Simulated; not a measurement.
Results of a calculation; reference values are marked as such.
Ionisation ladder of rutherfordium, from Rf I to Rf XIII. Each ion is in the ground configuration listed by NIST, and IE = E(next ion) - E(this ion). Code: a radial shooting solver on a logarithmic mesh with Libxc functionals. Model: scalar-relativistic Kohn-Sham, exchange-only LDA, spin-polarised, spherical densities, point nucleus; open shells are filled with parallel spins first (spin-orbit coupling, left out, can overturn this in heavy ions).

species      configuration  E (hartree)  IE, Delta-SCF (eV)  -e(HOMO) (eV)     HOMO  IE, NIST (eV)    kind  error (eV)
Rf I     [Rn] 5f14 6d2 7s2  -38494.9628               5.155          1.834    6d up           6.02  theory      -0.865
Rf II    [Rn] 5f14 6d1 7s2  -38494.7734              12.923          8.793    6d up          14.35  theory      -1.427
Rf III       [Rn] 5f14 7s2  -38494.2985              22.981         19.562       7s          23.84  theory      -0.859
Rf IV        [Rn] 5f14 7s1  -38493.4539              31.682         27.993    7s up          31.87  theory      -0.188
Rf V             [Rn] 5f14  -38492.2896              63.943         54.640       5f             64  theory      -0.057
Rf VI            [Rn] 5f13  -38489.9398              83.203         73.342  5f down             77  theory      +6.203
Rf VII           [Rn] 5f12  -38486.8821              103.50         93.146  5f down            102  theory        +1.5
Rf VIII          [Rn] 5f11  -38483.0784              124.75         113.94  5f down            119  theory        +5.7
Rf IX            [Rn] 5f10  -38478.4941              146.85         135.63  5f down            146  theory        +0.8
Rf X              [Rn] 5f9  -38473.0974              169.75         157.31  6p down            169  theory        +0.8
Rf XI             [Rn] 5f8  -38466.8590              193.40         176.60  6p down            193  theory        +0.4
Rf XII            [Rn] 5f7  -38459.7516              224.25         196.43  6p down            225  theory        -0.8
Rf XIII           [Rn] 5f6  -38451.5106              249.74         217.39  6p down            244  theory        +5.7

Reference values: NIST Atomic Spectra Database (exp. = measured, semi-emp. = semi-empirical, theory = theoretical value adopted there). The ionisation energy per charge of the ion left behind rises most, in proportion, at Rf V ([Rn] 5f14), from 7.920 to 12.789 eV. Open shells are spherical and high-spin; term and fine-structure splittings are not resolved. Spin-orbit splitting is averaged out at the scalar-relativistic level.

Cost: 14 timed runs behind this took 0.43 to 0.56 s of wall time each (median 0.47 s), on one thread (processor not recorded).
